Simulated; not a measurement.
Initial-state core-level shifts of the rutherfordium ion Rf3+ when its valence configuration changes from [Rn] 5f14 7s1. Method: Dirac Kohn-Sham, PBE, spin-unpolarised, spherical densities, point nucleus; open shells fill j = l - 1/2 first; computed with a radial shooting solver on a logarithmic mesh with Libxc functionals. Shifts are changes of the shell-averaged eigenvalues in eV (positive: less bound).

| valence | 3p | 4d | 5s | 6s |
|---|---|---|---|---|
| 5f14 6d1 | +2.209 | +2.200 | +2.196 | +2.236 |
| 5f13 7s1 7p1 | -10.606 | -10.513 | -10.340 | -7.683 |
| 5f12 6d1 7s2 | -17.099 | -16.881 | -16.489 | -10.934 |
| 5f13 6d1 7s1 | -7.155 | -7.074 | -6.918 | -4.294 |
| 5f13.5 7s1.5 | -4.713 | -4.671 | -4.595 | -3.319 |
| 5f13 6d2 | -4.833 | -4.765 | -4.619 | -1.992 |
| 5f14 7s0.5 7p0.5 | -0.532 | -0.534 | -0.534 | -0.531 |
| 5f13 7s2 | -9.571 | -9.474 | -9.304 | -6.662 |
| 5f14 7p1 | -1.060 | -1.065 | -1.064 | -1.059 |

Cost: 10 timed runs behind this needed 0.17 to 0.2 s of wall time each (median 0.18 s), on one thread (processor not recorded).
